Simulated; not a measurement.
Species: Bi, charge 0, quartet.

Wanted: first ionisation energy (Bi+ (triplet) against Bi (quartet)), in eV. UHF or UKS for unpaired electrons; spin-orbit terms are left out. Correlated methods leave the cores frozen (noble-gas shells, and filled d and f shells in the p block). Past Kr the def2 sets carry scalar-relativistic core potentials. CBS(X,Y): correlation extrapolated as X^-3, Hartree-Fock from the larger set. A bracket is a step between two methods taken in the basis named. Spin-orbit terms, left out, reach several kcal/mol for Br and I, and more for heavier atoms.

CCSD(T)/CBS(def2-TZVPPD,def2-QZVPPD) + [CCSDT(Q) - CCSD(T)]/def2-QZVPPD + [CCSDTQ - CCSDT(Q)]/def2-TZVPPD gives 8.64 eV.

**Question.** What does PBE/def2-TZVPD give here, and how do the other levels compare?

**Answer.** PBE gives 8.57 eV, 0.07 eV below it. Differences of the others: B3LYP/def2-TZVPD -0.07; wB97M-V/def2-TZVPD -0.12; B2PLYP/def2-TZVPD -0.15; CCSD(T)/CBS(def2-TZVPPD,def2-QZVPPD) 0.00 eV. Nearer than PBE: CCSD(T)/CBS(def2-TZVPPD,def2-QZVPPD).
